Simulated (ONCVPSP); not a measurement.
## Reading a pseudo-wave (At (Z = 85))

Columns: radius, all-electron u(r) and pseudo u(r) of the 5p shell (level -116.83 eV) of astatine in the configuration [Kr] 4d10 4f14 5s2 5p6 5d10 6s2 6p5; PBE, scalar-relativistic, ONCV scheme, ONCVPSP 4.0.1.

| r (bohr) | all-electron | pseudo |
| --- | --- | --- |
| 0.095 | 0.3634 | 0.0384 |
| 0.190 | 0.0033 | 0.1489 |
| 0.285 | -0.6800 | 0.3189 |
| 0.380 | -0.4930 | 0.5271 |
| 0.475 | 0.1105 | 0.7456 |
| 0.570 | 0.6860 | 0.9433 |
| 0.665 | 1.0641 | 1.0924 |
| 0.760 | 1.2377 | 1.1741 |
| 0.855 | 1.2559 | 1.1827 |
| 0.950 | 1.1764 | 1.1256 |
| 1.045 | 1.0463 | 1.0204 |
| 1.140 | 0.8980 | 0.8884 |
| 1.235 | 0.7513 | 0.7489 |
| 1.330 | 0.6168 | 0.6164 |
| 1.425 | 0.4992 | 0.4990 |
| 1.520 | 0.3996 | 0.3994 |
| 1.615 | 0.3171 | 0.3170 |
| 1.710 | 0.2499 | 0.2498 |
| 1.805 | 0.1958 | 0.1958 |
| 1.900 | 0.1528 | 0.1528 |
| 1.995 | 0.1188 | 0.1188 |
| 2.090 | 0.0921 | 0.0920 |
| 2.185 | 0.0711 | 0.0711 |
| 2.280 | 0.0549 | 0.0548 |
| 2.375 | 0.0422 | 0.0422 |
| 2.470 | 0.0324 | 0.0324 |

Task: How many radial nodes do the two functions have?

Result: The all-electron 5p function has n − l − 1 = 3 (the table is too coarse to show those close to the nucleus); the pseudo-wave has 0, since the states of the same l below it are removed with the core.

Task: At about which radius was the pseudo-wave matched?

Result: 1.45 bohr. The columns agree to 0.0005 from 1.33 bohr on; several derivatives are matched, so the curves merge somewhat inside the radius.

Task: Where does each function peak?

Result: Outermost all-electron maximum near 0.85 bohr, pseudo maximum near 0.85 bohr (to the table’s step).

Task: Is the pseudo-wave norm-conserving?

Result: Yes: the ONCV scheme keeps the norm inside the radius equal to the all-electron one, which fixes the energy derivative of the logarithmic derivative at the level.

Run time: the ONCVPSP run behind this took 4.8 s of wall time on one thread (processor not recorded).
